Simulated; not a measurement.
`O[SiH2][GaH][OH]` + `OC(O)F` → `O[SiH2]OC(O)F` + `[OH][GaH2]`  (cleavage of the Si–Ga bond)

Isolated molecules relaxed with PBE0-D4/def2-TZVP; ΔE leaves out vibrations. CCSD(T)/CBS is the MP2 limit (def2-TZVPP, def2-QZVPP) plus CCSD(T) − MP2 in def2-TZVPP, frozen cores. DFT in def2-TZVPP. For Ga outer-core shells are correlated without core-valence functions, which leaves a few kJ/mol of doubt a bond. Scalar relativity is left out up to krypton. Each species was taken in one conformer, which may not be the lowest.

(1) Is it downhill or uphill in electronic energy at CCSD(T)/CBS, and by how much? (Best estimate.)

(2) What do these levels give: ωB97M-V, PBE, r2SCAN, MP2/def2-TZVPP, HF/def2-QZVPP, SCS-MP2/def2-QZVPP? (Best estimate.)

Largest T1 diagnostic among the species: 0.015.

## Answers

(1) The calculation gave: Downhill: ΔE = -100.0 kJ/mol.

(2) Computed: ωB97M-V -103.8, PBE -77.7, r2SCAN -97.5, MP2/def2-TZVPP -108.5, HF/def2-QZVPP -128.1, SCS-MP2/def2-QZVPP -111.2 kJ/mol.

In def2-TZVPP, CCSD(T) changes the Hartree–Fock value by +22.0 kJ/mol (the triples alone add +2.3 kJ/mol) and MP2 changes it by +16.5 kJ/mol. From PBE to PBE0 (25 % exact exchange), in def2-TZVPP and without D4, ΔE moves by −8.0 kJ/mol.

Wall-clock times of runs on species here (5 to 11 atoms): PBE0-D4/def2-TZVPP single point (4 runs), 2.1 to 4.2 s each on 2 to 4 threads; PBE0-D4/def2-TZVP vibrational analysis (3 runs), 47 to 75 s each on 2 threads, plus one NVIDIA H100 GPU for one of the runs. They ran on AMD EPYC 7R13 or Arm Neoverse V1 (where recorded). Some hosts and some GPUs were shared with other jobs. The program was a development build.
